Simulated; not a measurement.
Reactions of C2H8AlFSi (`C[CH]([AlH2])[SiH2]F`).

Isolated molecules relaxed with PBE0-D4/def2-TZVP; ΔE leaves out vibrations. CBS: MP2 limit from def2 TZ/QZ plus the TZ coupled-cluster correction, frozen cores. This one scheme is used for every species. DFT in def2-TZVPP. B3LYP here is the variant with VWN-RPA as its local correlation; programs differ in this. For Se outer-core shells are correlated without core-valence functions, which leaves a few kJ/mol of doubt a bond. Scalar relativity is left out up to krypton. Each species was taken in one conformer, which may not be the lowest. Close contacts that the SMILES don't draw, and that count in the energies: F···Al 2.07 Å in `C[CH]([AlH2])[SiH2]F`.

```tsv
reaction	MP2/CBS(def2) (kcal/mol)	B3LYP-D4 (kcal/mol)	PBE0-D4 (kcal/mol)	CCSD(T)/CBS(def2) (kcal/mol)
`C[CH]([AlH2])[SiH2]F` + `CC(F)F` → `CC(F)(F)[SiH2]F` + `C[CH2][AlH2]`	17.1	14.1	16.4	16.1
`C[CH]([AlH2])[SiH2]F` + `OC(O)O` → `OC(O)(O)[SiH2]F` + `C[CH2][AlH2]`	15.5	12.6	14.9	14.7
`C[CH]([AlH2])[SiH2]F` + `CO[SiH](F)S` → `CO[SiH](F)SC` + `F[SiH2][CH2][AlH2]`	-0.1	-0.7	0.4	0.3
`C[CH]([AlH2])[SiH2]F` + `N[SiH3]` → `[AlH2][NH][SiH3]` + `CC[SiH2]F`	-22.1	-23.0	-20.4	-22.0
`C[CH]([AlH2])[SiH2]F` + `[AlH2][SH]` → `F[SiH2][S][AlH2]` + `C[CH2][AlH2]`	-9.9	-9.7	-9.3	-9.1
`C[CH]([AlH2])[SiH2]F` + `BC1CC1` → `B[C]1([AlH2])CC1` + `CC[SiH2]F`	3.3	3.7	4.7	3.7
`C[CH]([AlH2])[SiH2]F` + `[SiH3][SeH]` → `[AlH2][Se][SiH3]` + `CC[SiH2]F`	-28.9	-27.8	-27.7	-28.1
`C[CH]([AlH2])[SiH2]F` + `C=C=N` → `C=C=[N][AlH2]` + `CC[SiH2]F`	-26.3	-27.2	-24.0	-24.8
`C[CH]([AlH2])[SiH2]F` + `CB(N)S` → `CCB(N)S` + `F[SiH2][CH2][AlH2]`	-0.3	-0.2	0.3	-0.3
`C[CH]([AlH2])[SiH2]F` + `N=C(N)S` → `N=C(S)N[SiH2]F` + `C[CH2][AlH2]`	-9.1	-9.8	-7.1	-8.9
```

Largest T1 diagnostic: 0.015, for `C=C=[N][AlH2]`.

Wall-clock times of runs on species here (5 to 13 atoms): PBE0-D4/def2-TZVPP single point (24 runs), 0.6 to 4.4 s each on 2 to 4 threads, plus one NVIDIA H100 GPU for one of the runs; PBE0-D4/def2-TZVP vibrational analysis (19 runs), 15 s to 3.4 min each on 2 to 4 threads, plus one NVIDIA H100 GPU for one of the runs. They ran on various AMD EPYC, Arm Neoverse and Intel Xeon processors (where recorded). Some hosts and some GPUs were shared with other jobs. The program was a development build.
